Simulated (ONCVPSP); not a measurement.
# PBE ONCV dataset for Fe (Z = 26), scalar-relativistic all-electron reference.

```
Element                 : Fe (Z = 26)
Generator               : ONCVPSP 4.0.1
Type                    : optimised norm-conserving Vanderbilt (ONCV)
Functional              : PBE
Relativity              : scalar-relativistic
Frozen core             : [Ar]
Valence charge          : 8
Reference configuration : 3d6 4s1 (charge +1)
Partial waves           : 4s: rc 2.40 bohr, ncon 4, nbas 9, qcut 2.9 1/bohr, 1 projector; p scattering state at 0.18 Ha: rc 2.20 bohr, ncon 3, nbas 6, qcut 4.1 1/bohr, 2 projectors, debl 0.6 Ha; 3d: rc 1.20 bohr, ncon 3, nbas 8, qcut 15.6 1/bohr, 3 projectors, debl 1.4 Ha
Local potential         : polynomial inside 0.90 bohr (lpopt 5, dvloc0 0 Ha)
Core correction         : Teter function, fcfact 3, rcfact 1.75
```

In the p channel the program set the typed energies aside and used 0.050, 0.650 Ha.

What the tests gave:

* Cutoffs needed: 77 Ha and 89 Ha (the cutoffs (Ha) at which the residual kinetic energy of the hardest occupied pseudo-wave falls to 1 and 0.1 mHa per electron)
* Ghost test: ghosts flagged at negative energy: s at -186.9 eV; GHOST(+) flagged for p at 11.4 eV; a true bound ghost makes a file unfit for plane-wave use
* Largest excitation error: -512 meV (all-electron minus pseudo) for 3d5 4s0, out of 4 test configurations
* rms error of d²Exc/dni dnj: 12.46 mHa without and 7.83 mHa with the model core

Generation and tests took about 3 s on one core of a shared server CPU.
